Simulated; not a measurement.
# Which method gave which barrier?

Saddle point of C2H6O2Si, closed shell (CH₆Si ([CH3][SiH3]) + CO₂ → C₂H₆O₂Si (CC(=O)O[SiH3]); bonds formed: Si1–O6, C2–C7; bonds broken: Si1–C2), PBE0-D4/def2-TZVP structure:

Si1  (-0.868, -0.280, -0.791)
C2  (0.713, -0.501, 0.623)
H3  (-1.330, -1.613, -0.282)
H4  (-0.325, -0.552, -2.138)
H5  (-2.124, 0.504, -0.700)
O6  (0.029, 1.516, -0.785)
C7  (0.383, 1.351, 0.385)
O8  (0.617, 1.917, 1.385)
H9  (0.889, -1.347, -0.058)
H10  (1.730, -0.141, 0.805)
H11  (0.285, -0.855, 1.557)
(Å)

Computed with an electronic-structure code (basis: def2-TZVPP, with def2-QZVPP for the basis limit); correlated methods freeze the cores. B3LYP uses VWN-RPA correlation. Extrapolation: Hartree–Fock as exp(−7.88 √X), correlation as X^−2.97. Four methods, as single points on the PBE0-D4 structures, gave these electronic barriers from the start structure: 234.2, 268.5, 285.5, 349.6 kJ/mol.

Q: The methods were, in alphabetical order, B3LYP-D4, BHLYP-D4, HF, PBE-D4. Which gave which? (A judgement: the text doesn't fix the answer.)

A: The calculation gives: PBE-D4 234.2; B3LYP-D4 268.5; BHLYP-D4 285.5; HF 349.6 kJ/mol. For comparison, CCSD(T) at an estimated basis limit (MP2 extrapolated from triple and quadruple zeta, plus CCSD(T) − MP2 in triple zeta) gives 266.4 kJ/mol.

No T1 diagnostic of these runs exceeds 0.017.

Labels in which every atom is bracketed show which atoms are joined, not bond orders.

For scale, one of the runs: CCSD(T)/def2-TZVPP, 250 basis functions, launched by `dft run in.yaml --threads 4 --pin off --events-out ev --progress --plain --max-ram 9574MiB`. The run took 3 min on 4 CPU threads of an Arm Neoverse V1 (shared host), with 5.5 GiB of host memory at its peak.
